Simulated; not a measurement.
`CC1=[N+](C)[Zn-]([CH3])[N]1C` + `[NH2][AlH2]` → `[CH3][Zn][NH][AlH2]` + `C/N=C(\C)NC`  (ligand exchange at a Zn–N bond)

Gas-phase electronic energies from the program, PBE0-D4/def2-TZVP geometries. CBS: MP2 limit from def2 TZ/QZ plus the TZ coupled-cluster correction, frozen cores. This one scheme is used for every species. Functionals use def2-TZVPP. Scalar relativity is left out up to krypton. One conformer a species, not always the lowest.

Q: Is it downhill or uphill in electronic energy at CCSD(T)/CBS, and by how much? (Estimate.)

A: Computed: Uphill: ΔE = +10.2 kcal/mol.

Q: What do these levels give: PBE0-D4, ωB97X-V, B2PLYP, r2SCAN, CCSD/def2-TZVPP, HF/CBS(def2)? (Estimate.)

A: the program gave: PBE0-D4 10.2, ωB97X-V 10.0, B2PLYP 8.4, r2SCAN 9.5, CCSD/def2-TZVPP 10.4, HF/CBS(def2) 10.9 kcal/mol.

Largest T1 diagnostic among the species: 0.014.

At CCSD(T), def2-SVP lies +5.0 kcal/mol from the extrapolated value and def2-TZVPP +0.4 kcal/mol. Leaving LDA and LC-ωPBE aside and taking each functional with its dispersion term where it has one, the values, not all of them listed here, spread over 3.2 kcal/mol, from BLYP-D4 to r2SCAN0-D4. LDA lies +2.1 kcal/mol from PBE without D4. The D4 term adds +1.8 kcal/mol with B3LYP and +1.1 kcal/mol with PBE0; it sums over pairs of atoms, weighted by their polarisabilities, and B3LYP, whose exchange is more repulsive, gets the larger term.

B3LYP here is the variant with VWN-RPA as its local correlation; programs differ in this.

Wall times of runs on species here (6 to 20 atoms): BLYP-D4/def2-TZVPP single point (4 runs), 1.1 to 9 s each on 2 to 4 threads, plus one NVIDIA H100 GPU for one of the runs; CCSD(T)/def2-TZVPP single point (2 runs), 8 s to 5.8 min each on 2 to 4 threads. They ran on various AMD EPYC and Arm Neoverse processors (where recorded). Some hosts and some GPUs were shared, so the times are rough. The program was a development build.
